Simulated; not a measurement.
The palladium ion Pd24+, configuration [Ar] 3d4 (the NIST ground configuration).

Method: scalar-relativistic Kohn-Sham, PBE, spin-polarised, spherical densities, finite nucleus; open shells are filled with parallel spins first (spin-orbit coupling, left out, can overturn this in heavy ions); Fermi nuclear charge, rms radius 4.5318 fm; computed with a radial shooting solver on a logarithmic mesh with Libxc functionals.

Energy parts (eV):
| part | energy |
|---|---|
| total | -127976.465 |
| kinetic | 133091.595 |
| electron-nucleus | -287153.885 |
| Hartree | 29130.752 |
| exchange-correlation | -3044.927 |

Orbitals (lengths in bohr, moments of r in powers of bohr; r(max) is where P^2 peaks):
orbital  occ.  eigenvalue (eV)   r(max)
1s up       1        -25137.08  0.02066
1s down     1        -25137.01  0.02066
2s up       1        -4490.544   0.1166
2s down     1        -4479.823   0.1165
2p up       3        -4129.262  0.09326
2p down     3        -4121.244  0.09315
3s up       1        -1472.553   0.3288
3s down     1        -1460.033   0.3294
3p up       3        -1354.905   0.3191
3p down     3        -1341.954   0.3199
3d up       4        -1185.127   0.2608
3d down     0        -1169.389   0.2621

The highest occupied level is 3d up at -1185.1 eV. Spin moment in Bohr magnetons: 4. For comparison, the ionisation energy in NIST's Atomic Spectra Database is 1218 eV (theoretical). In exact Kohn-Sham theory the highest level is minus the ionisation energy, but local and semilocal functionals leave it too shallow, through self-interaction and a potential that decays too fast; potentials with the right tail come closer. The density falls to 0.001 e/bohr^3 at r = 1.05 bohr. Summed over all electrons, <r^2> = 1.749 bohr^2, which gives a Langevin (diamagnetic) susceptibility term of -1.39 x 10^-6 cm^3/mol.

Time and hardware: the run behind this took 0.17 s of wall time on one thread (processor not recorded).
